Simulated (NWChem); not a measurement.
```
            SMILES  formula  geometry optimised at
-  ---------------  -------  ---------------------
A   [NH2][SnH2][F]   SnNH4F          PBE0/def2-SVP
B      [NH2][SnH3]    SnNH5          PBE0/def2-SVP
C  [NH2][SnH2][Br]  SnNH4Br          PBE0/def2-SVP
D  [NH2][SnH2][Cl]  SnNH4Cl          PBE0/def2-SVP
```

Problem. Rank by static isotropic polarisability, lowest first, as NWChem gives it at CAM-B3LYP/def2-SVPD; def2 core potentials past Kr. Flexible species stand in one conformer each, which need not be the lowest.

Solution. A (47.5 bohr³), B (51.7 bohr³), D (63.5 bohr³), C (71.3 bohr³)
